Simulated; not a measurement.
Consider the redistribution: `C[N](C)[In]([SH])[N](C)C` + `[OH][In]([Cl])[Cl]` → `C[N](C)[In]([SH])[Cl]` + `C[N](C)[In]([OH])[Cl]`.

Isolated molecules relaxed with PBE0-D4/def2-TZVP; ΔE leaves out vibrations. CBS: MP2 limit from def2 TZ/QZ plus the TZ coupled-cluster correction, frozen cores. DFT in def2-TZVPP. B3LYP here is the variant with VWN-RPA as its local correlation; programs differ in this. Elements past krypton have def2 core potentials. For In outer-core shells are correlated without core-valence functions, which leaves a few kJ/mol of doubt a bond. One conformer a species, not always the lowest.

`C[N](C)[In]([SH])[N](C)C`:

Z-matrix (Å, degrees):
```
C
N 1 1.439
H 1 1.101 2 111.4
H 1 1.102 2 112.0 3 119.8
H 1 1.093 2 111.3 3 -119.7
In 2 2.007 1 121.7 3 126.5
C 2 1.437 1 112.9 3 -60.2
S 6 2.386 2 116.4 1 6.9
N 6 2.009 2 123.7 1 -170.7
H 7 1.092 2 111.6 1 -177.5
H 7 1.102 2 111.8 1 -57.5
H 7 1.102 2 111.7 1 62.2
H 8 1.343 6 93.4 2 -166.7
C 9 1.437 6 122.7 2 -166.9
C 9 1.438 6 124.4 2 9.7
H 14 1.093 9 111.3 6 -2.6
H 14 1.101 9 111.7 6 -122.8
H 14 1.102 9 112.0 6 117.3
H 15 1.101 9 111.2 6 126.3
H 15 1.102 9 112.3 6 -114.0
H 15 1.092 9 111.5 6 6.9
```

`[OH][In]([Cl])[Cl]`:

```xyz
5

O     0.299   -1.505    0.342
In   -0.141    0.394    0.132
Cl    0.170    1.418   -1.912
Cl   -0.959    1.578    1.914
H     0.631   -1.886   -0.476
```

`C[N](C)[In]([SH])[Cl]`:

Z-matrix (Å, degrees):
```
C
N 1 1.439
H 1 1.093 2 111.4
H 1 1.100 2 111.6 3 -120.1
H 1 1.100 2 111.5 3 120.1
C 2 1.440 1 113.9 3 -180.0
In 2 1.991 1 123.2 3 0.0
H 6 1.100 2 111.4 1 59.8
H 6 1.092 2 111.1 1 180.0
H 6 1.100 2 111.4 1 -59.9
S 7 2.364 2 125.1 1 0.1
Cl 7 2.328 2 115.7 1 -179.8
H 11 1.344 7 92.0 2 -179.9
```

`C[N](C)[In]([OH])[Cl]`:

Z-matrix (Å, degrees):
```
C
N 1 1.441
H 1 1.092 2 111.3
H 1 1.100 2 111.4 3 120.2
H 1 1.100 2 111.4 3 -120.1
C 2 1.440 1 114.0 3 180.0
In 2 1.984 1 122.8 3 -0.4
H 6 1.092 2 111.2 1 -180.0
H 6 1.100 2 111.4 1 -59.9
H 6 1.100 2 111.5 1 59.9
O 7 1.971 2 122.2 1 0.4
Cl 7 2.325 2 119.7 1 -179.8
H 11 0.960 7 111.8 2 180.0
```

Is it downhill or uphill in electronic energy at CCSD(T)/CBS, and by how much? (Estimate.)

Computed: Downhill: ΔE = -26.0 kJ/mol.

What do these levels give: PBE-D4, PBE0-D4, B3LYP-D4, ωB97X-V, B2PLYP, PBE, PBE0, B3LYP, HF/def2-TZVPP, MP2/def2-TZVPP, CCSD(T)/def2-TZVPP, CCSD/CBS(def2)? (Best estimate.)

The program gave: PBE-D4 -24.5, PBE0-D4 -24.9, B3LYP-D4 -25.2, ωB97X-V -25.5, B2PLYP -27.6, PBE -26.8, PBE0 -27.0, B3LYP -28.4, HF/def2-TZVPP -28.5, MP2/def2-TZVPP -26.7, CCSD(T)/def2-TZVPP -25.0, CCSD/CBS(def2) -26.9 kJ/mol.

Largest T1 diagnostic among the species: 0.015.

The D4 term adds +3.3 kJ/mol with B3LYP and +2.1 kJ/mol with PBE0; it sums over pairs of atoms, weighted by their polarisabilities, and B3LYP, whose exchange is more repulsive, gets the larger term.

Wall-clock times of runs on species here (5 to 21 atoms): PBE0-D4/def2-TZVPP single point (4 runs), 1.7 to 6 s each on 2 to 4 threads, plus one NVIDIA H100 GPU for 3 of the runs; PBE-D4/def2-TZVPP single point (4 runs), 2.3 to 21 s each on 2 to 4 threads, plus one NVIDIA H100 GPU for 3 of the runs; B3LYP-D4/def2-TZVPP single point (4 runs), 2.3 to 10 s each on 2 to 4 threads, plus one NVIDIA H100 GPU for 3 of the runs; CCSD(T)/def2-TZVPP single point (4 runs), 5 to 76 s each on 2 to 4 threads, plus one NVIDIA H100 GPU for 3 of the runs; PBE0-D4/def2-TZVP relaxation (4 runs), 26 to 84 s each on 2 to 4 threads, plus one NVIDIA H100 GPU for 3 of the runs; PBE0-D4/def2-TZVP vibrational analysis, 96 s on 2 threads. The processor was AMD EPYC 7R13 (where recorded). Some hosts and some GPUs were shared, and the program was a development build.
